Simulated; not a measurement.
Reaction (formal exchange of groups at the Sn–C bond): `C#C[CH](Cl)[SnH3]` + `[SiH3]C=S` → `S=C[SiH2][SnH3]` + `C#CCCl`

Gas-phase electronic energies from the program, PBE0-D4/def2-TZVP geometries. CCSD(T)/CBS is the MP2 limit (def2-TZVPP, def2-QZVPP) plus CCSD(T) − MP2 in def2-TZVPP, frozen cores. Functionals use def2-TZVPP. def2 core potentials past Kr. For Sn outer-core shells are correlated without core-valence functions, which leaves a few kJ/mol of doubt a bond. One conformer a species, not always the lowest.

`C#C[CH](Cl)[SnH3]`:

Cartesian coordinates in Å:
```
C 0.601 1.902 -1.420
C 0.752 0.944 -0.711
C 0.864 -0.211 0.129
Cl 1.706 0.158 1.675
Sn -1.118 -0.999 0.600
H 0.481 2.753 -2.049
H 1.449 -0.993 -0.355
H -1.949 0.229 1.429
H -0.899 -2.383 1.570
H -1.886 -1.399 -0.869
```

`[SiH3]C=S`:

Cartesian coordinates in Å:
```
Si -0.714 0.329 0.152
C 0.989 -0.359 -0.248
S 1.471 -1.846 0.140
H -1.510 -0.697 0.861
H -1.376 0.730 -1.120
H -0.550 1.547 0.991
H 1.690 0.296 -0.776
```

`S=C[SiH2][SnH3]`:

Z-matrix (Å, degrees):
```
Si
C 1 1.875
Sn 1 2.572 2 106.8
H 1 1.490 2 109.7 3 118.0
H 1 1.482 2 109.7 3 -120.3
S 2 1.613 1 123.7 3 97.1
H 2 1.095 1 117.5 3 -79.8
H 3 1.707 1 110.7 2 176.9
H 3 1.707 1 109.9 2 57.0
H 3 1.705 1 109.9 2 -62.6
```

`C#CCCl`:

Cartesian coordinates in Å:
```
C -1.696 0.333 -0.208
C -0.539 0.081 -0.015
C 0.848 -0.229 0.234
Cl 1.908 0.276 -1.116
H -2.721 0.557 -0.384
H 1.209 0.284 1.126
H 0.992 -1.302 0.363
```

Q: Is it downhill or uphill in electronic energy at CCSD(T)/CBS, and by how much? (Estimate.)

A: Computed: Downhill: ΔE = -47.5 kJ/mol.

Q: What do these levels give: ωB97M-V, r2SCAN, PBE0, SCS-MP2/def2-TZVPP, CCSD/def2-TZVPP, CCSD/CBS(def2)? (Best estimate.)

A: Computed: ωB97M-V -48.3, r2SCAN -55.0, PBE0 -60.2, SCS-MP2/def2-TZVPP -40.5, CCSD/def2-TZVPP -46.9, CCSD/CBS(def2) -49.0 kJ/mol.

Largest T1 diagnostic among the species: 0.015.

In def2-TZVPP, CCSD(T) changes the Hartree–Fock value by +5.4 kJ/mol (the triples alone add +1.5 kJ/mol) and MP2 changes it by +9.2 kJ/mol.

Wall times of runs on species here (7 to 10 atoms): PBE0-D4/def2-TZVPP single point (4 runs), 1.2 to 3.9 s each on 2 to 4 threads; B97M-V/def2-TZVPP single point (2 runs), 3.1 to 8 s each on 2 threads; wB97M-V/def2-TZVPP single point (4 runs), 3.6 to 16 s each on 2 to 4 threads; PBE0-D4/def2-TZVP relaxation (4 runs), 9.5 to 70 s each on 2 to 4 threads; PBE0-D4/def2-TZVP vibrational analysis (2 runs), 43 to 59 s each on 2 threads; CCSD(T)/def2-TZVPP single point (4 runs), 17 s to 3.5 min each on 2 to 4 threads. They ran on various Arm Neoverse and Intel Xeon processors. The hosts were shared, so the times are rough. The program was a development build.
